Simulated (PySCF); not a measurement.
## What settings do to a single point of PtH4(NH3)

The sound run of PtH4(NH3) (singlet) uses PySCF 2.14.0, RKS PBE0, Pt def2-SVP with ECP60, H def2-SVP, N def2-SVP; non-relativistic Hamiltonian with scalar-relativistic core potentials where named; density fitting; no spin-orbit coupling, grid (50, 194), threshold 1e-8 Eh and 55 cycles, at the relaxed geometry:

```xyz
9

Pt   -0.2602    0.2896    0.0312
H     1.1751    1.1310    0.5564
H     1.4946    0.3531    0.3879
H    -0.7326    1.7363    0.3739
H    -1.7880    0.1129   -0.3198
N     0.0250   -1.8336   -0.5527
H    -0.7554   -2.3712   -0.1757
H    -0.0241   -1.9168   -1.5689
H     0.8817   -2.2969   -0.2524
```

There Pt1 has a Mulliken charge of -0.17 e and the dipole about the centre of mass is 5.65 D. Each run below changes one thing and starts from free metal ions and neutral atoms unless it says otherwise; with 55 cycles, smearing, a level shift and second-order steps follow where DIIS fails, and their cycles count. Energy shifts count from the sound run.

| change | outcome | cycles | energy shift (eV) | largest force component (eV/Å) | charge on Pt1 (e) | dipole about the centre of mass (D) |
| --- | --- | --- | --- | --- | --- | --- |
| grid (40, 110) | converged | 12 | -0.0021 | 0.06 | -0.17 | 5.65 |
| charge changed by +5, spin kept, limit 71 cycles | refused | – | – | – | – | – |
| threshold 1e-05 | converged | 10 | 0.0000 | 0.02 | -0.17 | 5.65 |
| cycle limit 5 | not converged | 5 | – | – | – | – |

(1) How does the run with this change end: all coordinates × 1.12?

Forces carry noise of the integration grid, about 0.01 to 0.03 eV/Å.

On relaxing from the template, bonds within or between ligands changed, so the formula names the start rather than the bonding at the end.

## Answers

(1) outcome converged, cycles 16, energy shift (eV) 1.93, largest force component (eV/Å) 3.79, charge on Pt1 (e) -0.29, dipole about the centre of mass (D) 5.56.

Cost: 6 of the runs behind this (PySCF; inputs of 9 atoms; 1 unconverged or failed) lasted 0.6 to 81 s of wall time each (median 2.5 s), on 2 threads of Arm Neoverse V1. The hosts were shared with other jobs, which can slow a run.
